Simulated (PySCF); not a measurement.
Identify the unknown among the candidates.

All candidates are C5H3F2N.

* 1H NMR: chemical shifts (computed TMS as zero) by class: 8.70 (2 H), 7.57 (1 H) ppm [GIAO HF/pcSseg-2]
* Dipole: 0.90 D [CAM-B3LYP/def2-SVPD]
* Couplings: largest of the computed one-bond spin–spin couplings (means over like bonds): 19F–13C -333.8 (×2), 13C–1H +194.9 (×2), 13C–1H +173.9, 13C–13C +74.4 (×2), 13C–13C +71.9 (×2), 15N–13C -1.2 (×2) Hz [B3LYP/pcJ-1, spin–dipole term left out for some pairs]
* 13C NMR: chemical shifts (computed TMS as zero) by class: 166.7 (2 C), 144.0 (2 C), 121.4 (1 C) ppm [GIAO HF/pcSseg-2]
* NMR, other nuclei: isotropic shieldings of nuclei other than C and H, by class: -128 (1 N), 359 (2 F) ppm [GIAO HF/pcSseg-2]
* Triplet: lowest triplet excitation (Tamm–Dancoff): 4.19 eV [TDA CAM-B3LYP/def2-SVPD]
* Rotational structure: rotational constants A, B, C: 3.883, 1.788, 1.224 GHz [PBE0-D3(BJ)/def2-SVP]
* Valence photoelectron: vertical ionisation energy: 9.88 eV [ΔSCF CAM-B3LYP/def2-SVPD]
* Polarisability: 62.7 au [CAM-B3LYP/def2-SVPD]
* UV, first state: lowest singlet excitation: 5.08 eV (244 nm, f = 0.004) [TDDFT CAM-B3LYP/def2-SVPD]

The electronic properties come from PySCF, for the isolated species, density fitting. Levels stand in brackets. Geometry: PBE0-D3(BJ)/def2-SVP; no solvent, vibrations or thermal averaging. Each NMR value is the plain mean over a class of atoms that symmetry, rotation or inversion makes alike.

Task: Which candidate is it?
A. `Fc1cccc(F)n1` (2,6-difluoropyridine)
B. `Fc1cncc(F)c1` (3,5-difluoropyridine)
C. `Fc1ccnc(F)c1` (2,4-difluoropyridine)
D. `Fc1ccc(F)nc1` (2,5-difluoropyridine)

Result: B. It is `Fc1cncc(F)c1`. Numbering: `[F:1][c:2]1[cH:3][n:4][cH:5][c:6]([F:7])[cH:8]1`. Its formula, C5H3F2N, gives 4 degrees of unsaturation: 1 ring and 3 π bonds in the structure found (Kekulé form). 5 carbons fall into 3 classes; from least to most shielded: aromatic C–F carbon [C2/C6] (166.7 ppm, 2 C), aromatic CH next to a ring nitrogen [C3/C5] (144.0 ppm, 2 C), aromatic CH carbon [C8] (121.4 ppm). Hydrogen classes from least to most shielded: 2 H on 2 like atoms (aromatic CH next to a ring nitrogen), C3/C5 (8.70 ppm), 1 H on an aromatic CH carbon, C8 (7.57 ppm). The other shieldings belong to: -128 ppm, pyridine-type nitrogen [N4]; 359 ppm, aryl fluorine [F1/F7]. The couplings run between: -333.8 Hz, aryl fluorine [F1] and aromatic C–F carbon [C2] (with 1 like pair); +194.9 Hz, aromatic CH next to a ring nitrogen [C3] and its hydrogen (with 1 like pair); +173.9 Hz, aromatic CH carbon [C8] and its hydrogen; +74.4 Hz, aromatic C–F carbon [C2] and aromatic CH carbon [C8] (with 1 like pair); +71.9 Hz, aromatic C–F carbon [C2] and aromatic CH next to a ring nitrogen [C3] (with 1 like pair); -1.2 Hz, pyridine-type nitrogen [N4] and aromatic CH next to a ring nitrogen [C3] (with 1 like pair). S1 is mainly HOMO−1→LUMO (weight 0.98); the largest Löwdin shares of the orbital it empties are 0.59 on the pyridine-type nitrogen and 0.11 on each of 2 atoms of one kind (aromatic CH next to a ring nitrogen), of the orbital it fills 0.25 on the pyridine-type nitrogen, 0.22 on the aromatic CH carbon and 0.11 on each of 2 atoms of one kind (aromatic C–F carbon). The first electron is taken from the HOMO, whose largest Löwdin shares are 0.20 on each of 2 atoms of one kind (aromatic CH next to a ring nitrogen), 0.16 on an aromatic C–F carbon and 0.15 on an aromatic C–F carbon. The optimised geometry has point group C2v and is an asymmetric top.

The others, at the same levels:
- `Fc1cccc(F)n1` fails: its computed lowest singlet excitation is 5.46 eV (227 nm, f = 0.074) (against 5.08 eV) and dipole moment is 3.87 D (against 0.90 D).
- `Fc1ccc(F)nc1` fails: its computed lowest singlet excitation is 5.27 eV (235 nm, f = 0.077) (against 5.08 eV), rotational constant A is 5.881 GHz (against 3.883 GHz) and dipole moment is 2.41 D (against 0.90 D).
- `Fc1ccnc(F)c1` fails: its computed lowest singlet excitation is 5.66 eV (219 nm, f = 0.031) (against 5.08 eV), vertical ionisation energy is 10.16 eV (against 9.88 eV) and dipole moment is 2.09 D (against 0.90 D).

One-bond C–F couplings are unscaled; at this level they come out some 30 % too large in size.

Wall-clock times with 11 atoms in the input: HF/pcSseg-2 NMR shielding, 24 s; B3LYP/pcJ-1 indirect spin-spin coupling, 36 s; PBE0-D3(BJ)/def2-SVP geometry optimisation (2 runs), 25 to 88 s each; TDDFT CAM-B3LYP/def2-SVPD (4 runs), 1.8 to 3.4 min each. They ran on one thread (processor not recorded). This isn't a like-for-like benchmark.
